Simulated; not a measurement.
The numbers below are computed, except where a source is named.
Neutral actinium, configuration [Rn] 6d1 7s2 (the NIST ground configuration).

Code: a radial shooting solver on a logarithmic mesh with Libxc functionals. Model: Dirac Kohn-Sham, PBEsol, spin-unpolarised, spherical densities, point nucleus; open shells are shared between the two j in proportion to 2j + 1; speed of light set to 13703.6 atomic units (100 times the physical value, a model run).

Energy parts (eV):
| part | energy |
|---|---|
| total | -645488.28 |
| kinetic | 645349.40 |
| electron-nucleus | -1531799.66 |
| Hartree | 252045.58 |
| exchange-correlation | -11083.60 |

Orbitals (lengths in bohr, moments of r in powers of bohr):
| orbital | occ. | eigenvalue (eV) | <1/r> |
|---|---|---|---|
| 1s1/2 | 2 | -93725.35 | 88.43 |
| 2s1/2 | 2 | -16130.42 | 20.93 |
| 2p1/2 | 2 | -15587.10 | 20.98 |
| 2p3/2 | 4 | -15586.86 | 20.98 |
| 3s1/2 | 2 | -4009.715 | 8.213 |
| 3p1/2 | 2 | -3745.900 | 8.176 |
| 3p3/2 | 4 | -3745.846 | 8.176 |
| 3d3/2 | 4 | -3252.673 | 8.123 |
| 3d5/2 | 6 | -3252.659 | 8.123 |
| 4s1/2 | 2 | -984.6441 | 3.688 |
| 4p1/2 | 2 | -864.6560 | 3.610 |
| 4p3/2 | 4 | -864.6425 | 3.610 |
| 4d3/2 | 4 | -641.4144 | 3.453 |
| 4d5/2 | 6 | -641.4110 | 3.453 |
| 4f5/2 | 6 | -333.8497 | 3.198 |
| 4f7/2 | 8 | -333.8487 | 3.198 |
| 5s1/2 | 2 | -209.9744 | 1.680 |
| 5p1/2 | 2 | -165.0556 | 1.589 |
| 5p3/2 | 4 | -165.0526 | 1.589 |
| 5d3/2 | 4 | -87.6260 | 1.380 |
| 5d5/2 | 6 | -87.6254 | 1.380 |
| 6s1/2 | 2 | -32.4527 | 0.7164 |
| 6p1/2 | 2 | -20.1768 | 0.6307 |
| 6p3/2 | 4 | -20.1763 | 0.6307 |
| 6d3/2 | 0.4 | -3.6571 | 0.4083 |
| 6d5/2 | 0.6 | -3.6571 | 0.4083 |
| 7s1/2 | 2 | -3.3470 | 0.2555 |
| 7p1/2 | 0 | -1.4114 | 0.1991 |
| 7p3/2 | 0 | -1.4114 | 0.1991 |

The highest occupied level is 7s1/2 at -3.347 eV. The density falls to 0.001 e/bohr^3 at r = 5.71 bohr.

Cost: the calculation behind this took 0.17 s on one thread (processor not recorded).
